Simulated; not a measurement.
Relaxation of Au2Cl2 (start arrangement: linear). Method: PBE0-D3(BJ)/def2-TZVP with def2 ECPs, restricted as run.

Input:
```yaml
crystal:
  periodic: [false, false, false]
  atoms:
    - { symbol: Au, position_ang: [0.0, 0.0, -1.36] }
    - { symbol: Au, position_ang: [0.0, 0.0, 1.36] }
    - { symbol: Cl, position_ang: [0.0, 0.0, -3.74] }
    - { symbol: Cl, position_ang: [0.0, 0.0, 3.74] }
basis:
  gaussian: { orbitals: def2-TZVP }
hamiltonian:
  xc: pbe0
  dispersion: d3bj
magnetization:
  spin_polarized: false
relax:
  f_tol: 0.004
  max_steps: 150
  escape_saddle: false
```

Output:

```
[...]
1358 factors; their error is unknown
mean field: 0.66 GiB planned
mean field -32425.20067357 eV, -1191.6041461634 hartree, gradient 1.1e-5 eV, S^2 0.000000; 0 other end points of the search recorded, 0 dependent functions left out
the calculation of the forces begins
reference -32425.20071526 eV, -1191.6041476953 hartree; 36, 36 occupied and 118, 118 virtual orbitals, 1358 factors
relax step  11: F+E_penalty+E_count = -32425.27363897 eV  Δ(F+E_penalty+E_count) = -1.099e-2 eV  max|allowed force component| = 1.605e-2 eV/Å  Δτ_max = 0.1951 Å  (35 SCF iters, accepted)
these checks for a lower state are left out or cut short: starts, cluster_reference, orbital_swaps, neighbouring_geometries, increment
integrals: 0.08 GiB planned
1358 factors; their error is unknown
mean field: 0.65 GiB planned
mean field -32425.21179818 eV, -1191.6045549853 hartree, gradient 9.9e-6 eV, S^2 0.000000; 0 other end points of the search recorded, 0 dependent functions left out
the calculation of the forces begins
reference -32425.21184091 eV, -1191.6045565553 hartree; 36, 36 occupied and 118, 118 virtual orbitals, 1358 factors
relax step  12: F+E_penalty+E_count = -32425.28249171 eV  Δ(F+E_penalty+E_count) = -8.853e-3 eV  max|allowed force component| = 1.292e-2 eV/Å  Δτ_max = 0.1950 Å  (36 SCF iters, accepted)
these checks for a lower state are left out or cut short: starts, cluster_reference, orbital_swaps, neighbouring_geometries, increment
integrals: 0.08 GiB planned
1358 factors; their error is unknown
mean field: 0.65 GiB planned
mean field -32425.22064667 eV, -1191.6048801612 hartree, gradient 9.9e-6 eV, S^2 0.000000; 0 other end points of the search recorded, 0 dependent functions left out
the calculation of the forces begins
reference -32425.22069060 eV, -1191.6048817755 hartree; 36, 36 occupied and 118, 118 virtual orbitals, 1358 factors
relax step  13: F+E_penalty+E_count = -32425.28981144 eV  Δ(F+E_penalty+E_count) = -7.320e-3 eV  max|allowed force component| = 8.911e-3 eV/Å  Δτ_max = 0.1944 Å  (36 SCF iters, accepted)
these checks for a lower state are left out or cut short: starts, cluster_reference, orbital_swaps, neighbouring_geometries, increment
integrals: 0.08 GiB planned
1358 factors; their error is unknown
mean field: 0.64 GiB planned
mean field evaluation 128: about -32425.2278 eV, gradient 9.9e-6 eV
mean field -32425.22780781 eV, -1191.6051433281 hartree, gradient 9.9e-6 eV, S^2 0.000000; 0 other end points of the search recorded, 0 dependent functions left out
the calculation of the forces begins
reference -32425.22785297 eV, -1191.6051449879 hartree; 36, 36 occupied and 118, 118 virtual orbitals, 1358 factors
relax step  14: F+E_penalty+E_count = -32425.29593619 eV  Δ(F+E_penalty+E_count) = -6.125e-3 eV  max|allowed force component| = 7.366e-3 eV/Å  Δτ_max = 0.1950 Å  (36 SCF iters, accepted)
these checks for a lower state are left out or cut short: starts, cluster_reference, orbital_swaps, neighbouring_geometries, increment
integrals: 0.08 GiB planned
1358 factors; their error is unknown
mean field: 0.64 GiB planned
mean field -32425.23364946 eV, -1191.6053580048 hartree, gradient 9.8e-6 eV, S^2 0.000000; 0 other end points of the search recorded, 0 dependent functions left out
the calculation of the forces begins
reference -32425.23369571 eV, -1191.6053597044 hartree; 36, 36 occupied and 118, 118 virtual orbitals, 1358 factors
relax step  15: F+E_penalty+E_count = -32425.30107046 eV  Δ(F+E_penalty+E_count) = -5.134e-3 eV  max|allowed force component| = 6.303e-3 eV/Å  Δτ_max = 0.1951 Å  (36 SCF iters, accepted)
these checks for a lower state are left out or cut short: starts, cluster_reference, orbital_swaps, neighbouring_geometries, increment
integrals: 0.08 GiB planned
1358 factors; their error is unknown
mean field: 0.64 GiB planned
mean field -32425.23845841 eV, -1191.6055347307 hartree, gradient 6.8e-5 eV, S^2 0.000000; 0 other end points of the search recorded, 0 dependent functions left out
the calculation of the forces begins
reference -32425.23850597 eV, -1191.6055364785 hartree; 36, 36 occupied and 118, 118 virtual orbitals, 1358 factors
relax step  16: F+E_penalty+E_count = -32425.30539023 eV  Δ(F+E_penalty+E_count) = -4.320e-3 eV  max|allowed force component| = 5.378e-3 eV/Å  Δτ_max = 0.1950 Å  (23 SCF iters, accepted)
these checks for a lower state are left out or cut short: starts, cluster_reference, orbital_swaps, neighbouring_geometries, increment
integrals: 0.08 GiB planned
1358 factors; their error is unknown
mean field: 0.63 GiB planned
mean field -32425.24245369 eV, -1191.6056815543 hartree, gradient 4.7e-5 eV, S^2 0.000000; 0 other end points of the search recorded, 0 dependent functions left out
the calculation of the forces begins
reference -32425.24250276 eV, -1191.6056833578 hartree; 36, 36 occupied and 118, 118 virtual orbitals, 1358 factors
relax step  17: F+E_penalty+E_count = -32425.30904198 eV  Δ(F+E_penalty+E_count) = -3.652e-3 eV  max|allowed force component| = 4.567e-3 eV/Å  Δτ_max = 0.1950 Å  (23 SCF iters, accepted)
these checks for a lower state are left out or cut short: starts, cluster_reference, orbital_swaps, neighbouring_geometries, increment
integrals: 0.07 GiB planned
1358 factors; their error is unknown
mean field: 0.63 GiB planned
mean field -32425.24579892 eV, -1191.6058044894 hartree, gradient 3.4e-5 eV, S^2 0.000000; 0 other end points of the search recorded, 0 dependent functions left out
the calculation of the forces begins
reference -32425.24584947 eV, -1191.6058063469 hartree; 36, 36 occupied and 118, 118 virtual orbitals, 1358 factors
relax step  18: F+E_penalty+E_count = -32425.31214233 eV  Δ(F+E_penalty+E_count) = -3.100e-3 eV  max|allowed force component| = 3.888e-3 eV/Å  Δτ_max = 0.1950 Å  (23 SCF iters, accepted)
these checks for a lower state are left out or cut short: starts, cluster_reference, orbital_swaps, neighbouring_geometries, increment
integrals: 0.07 GiB planned
1358 factors; their error is unknown
mean field: 0.63 GiB planned
mean field -32425.24861970 eV, -1191.6059081510 hartree, gradient 2.7e-5 eV, S^2 0.000000; 0 other end points of the search recorded, 0 dependent functions left out
the calculation of the forces begins
reference -32425.24867161 eV, -1191.6059100588 hartree; 36, 36 occupied and 118, 118 virtual orbitals, 1358 factors
relax step  19: F+E_penalty+E_count = -32425.31478596 eV  Δ(F+E_penalty+E_count) = -2.644e-3 eV  max|allowed force component| = 3.323e-3 eV/Å  Δτ_max = 0.1950 Å  (22 SCF iters, accepted)
these checks for a lower state are left out or cut short: starts, cluster_reference, orbital_swaps, neighbouring_geometries, increment
integrals: 0.07 GiB planned
1358 factors; their error is unknown
mean field: 0.62 GiB planned
mean field evaluation 160: about -32425.2510 eV, gradient 1.5e-5 eV
mean field -32425.25101464 eV, -1191.6059961634 hartree, gradient 2.1e-5 eV, S^2 0.000000; 0 other end points of the search recorded, 0 dependent functions left out
the calculation of the forces begins
reference -32425.25106721 eV, -1191.6059980955 hartree; 36, 36 occupied and 118, 118 virtual orbitals, 1358 factors
relax step  20: F+E_penalty+E_count = -32425.31705093 eV  Δ(F+E_penalty+E_count) = -2.265e-3 eV  max|allowed force component| = 2.855e-3 eV/Å  Δτ_max = 0.1950 Å  (23 SCF iters, accepted)
these checks for a lower state are left out or cut short: starts, cluster_reference, orbital_swaps, neighbouring_geometries, increment
integrals: 0.07 GiB planned
1358 factors; their error is unknown
mean field: 0.62 GiB planned
mean field -32425.25306077 eV, -1191.6060713572 hartree, gradient 1.8e-5 eV, S^2 0.000000; 0 other end points of the search recorded, 0 dependent functions left out
the calculation of the forces begins
reference -32425.25311346 eV, -1191.6060732936 hartree; 36, 36 occupied and 118, 118 virtual orbitals, 1358 factors
relax step  21: F+E_penalty+E_count = -32425.31900044 eV  Δ(F+E_penalty+E_count) = -1.950e-3 eV  max|allowed force component| = 2.463e-3 eV/Å  Δτ_max = 0.1950 Å  (23 SCF iters, accepted)
integrals: 0.07 GiB planned
1358 factors; their error is unknown
mean field: 0.62 GiB planned
mean field -32425.25306077 eV, -1191.6060713572 hartree, gradient 1.8e-5 eV, S^2 0.000000; 1 other end points of the search recorded, 0 dependent functions left out
the calculation of the forces begins
reference -32425.25311346 eV, -1191.6060732936 hartree; 36, 36 occupied and 118, 118 virtual orbitals, 1358 factors
Total energy: -32425.31905313 eV, -1191.6084965321 hartree
Atom 0 at     0.000000    -0.000000    -4.952804 Å, force     0.000000    -0.000000    -0.002463 eV/Å
Atom 1 at     0.000000     0.000000     4.952804 Å, force    -0.000000     0.000000     0.002463 eV/Å
Atom 2 at    -0.000000     0.000000    -7.177398 Å, force    -0.000000     0.000000    -0.002178 eV/Å
Atom 3 at    -0.000000    -0.000000     7.177398 Å, force     0.000000    -0.000000     0.002178 eV/Å
Dipole moment:    -0.000000    -0.000000    -0.000000 e Å
```

Vibrations at the relaxed geometry, end of the output:

```
these checks for a lower state are left out or cut short: stability, starts, cluster_reference, orbital_swaps, neighbouring_geometries, increment
integrals: 0.07 GiB planned
1358 factors; their error is unknown
mean field: 0.62 GiB planned
mean field -32425.25302261 eV, -1191.6060699550 hartree, gradient 2.0e-6 eV, S^2 0.000000; 0 other end points of the search recorded, 0 dependent functions left out
the calculation of the forces begins
reference -32425.25307532 eV, -1191.6060718919 hartree; 36, 36 occupied and 118, 118 virtual orbitals, 1358 factors
Total energy: -32425.31905313 eV, -1191.6084965321 hartree
Atom 0 at     0.000000     0.000000    -4.952803 Å, force     0.000000    -0.000000    -0.002463 eV/Å
Atom 1 at     0.000000     0.000000     4.952803 Å, force    -0.000000     0.000000     0.002463 eV/Å
Atom 2 at     0.000000     0.000000    -7.177398 Å, force    -0.000000     0.000000    -0.002178 eV/Å
Atom 3 at     0.000000     0.000000     7.177398 Å, force     0.000000    -0.000000     0.002178 eV/Å
Dipole moment:     0.000000     0.000000    -0.000000 e Å
Vibrations: 366.61 366.69 cm⁻¹, zero-point energy 0.045459 eV
```

Outcome: it ends as separated AuCl + AuCl (closest contact Au1···Au2 9.9 Å); no bound minimum reached, the pieces drift apart. Spin–orbit coupling is left out, which matters for heavy atoms. Distances between the pieces and their soft modes are only loosely converged. Another start of this set ends 156.2 kJ/mol lower at this level (planar, 4 bonds (1 Au with 2 neighbours, 1 Au with 3 neighbours, 1 Cl with 1 neighbour, 1 Cl with 2 neighbours); Cs). Bonds are judged by distance (1.2 times the sum of covalent radii, 1.32 for bridging hydrogen, 1.5 where pieces are held stiffly; atoms across a flat four-ring of two O, N, S or halogen bridges, and doubly bridged s-block atoms, are not joined). Atom labels in these lines count from 1, the log counts from 0.
